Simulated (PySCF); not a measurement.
In(H)3(SH2) (H₅InS), SMILES S.[InH3] (of its parts, which are bonded in the computed structure), neutral, multiplicity 1. Atoms are numbered in the order given.

```xyz
7

In    -0.7473    -0.0021     0.0000
H     -0.8959     0.8515     1.5023
H     -0.8959     0.8515    -1.5023
H     -0.8142    -1.7382     0.0000
S      2.1605     0.1090     0.0000
H      2.3268    -0.8028     0.9731
H      2.3268    -0.8028    -0.9731
```

Geometry optimised at B3LYP-D3(BJ)/def2-TZVP. The def2 effective core potentials stand for the cores of In; spin–orbit coupling is left out.

These are HF/def2-TZVPD run with PySCF values and carry that method's errors.

Mulliken values depend strongly on the basis, most of all with diffuse functions as here. ESP charges are fitted to the potential on shells at 1.4 to 2.0 van der Waals radii. Atomic charges (e):

| atom | ESP fit | Mulliken |
|---|---|---|
| In1 | [?] | 0.50 |
| H2 | [?] | -0.18 |
| H3 | [?] | -0.18 |
| H4 | [?] | -0.18 |
| S5 | [?] | -0.56 |
| H6 | [?] | 0.30 |
| H7 | [?] | 0.30 |

Task: What belongs in the gaps? (The exact figures need the calculation; the answer reports its results.)

Result: 
- In1, ESP fit: 0.75
- H2, ESP fit: -0.29
- H3, ESP fit: -0.29
- H4, ESP fit: -0.32
- S5, ESP fit: -0.20
- H6, ESP fit: 0.17
- H7, ESP fit: 0.17
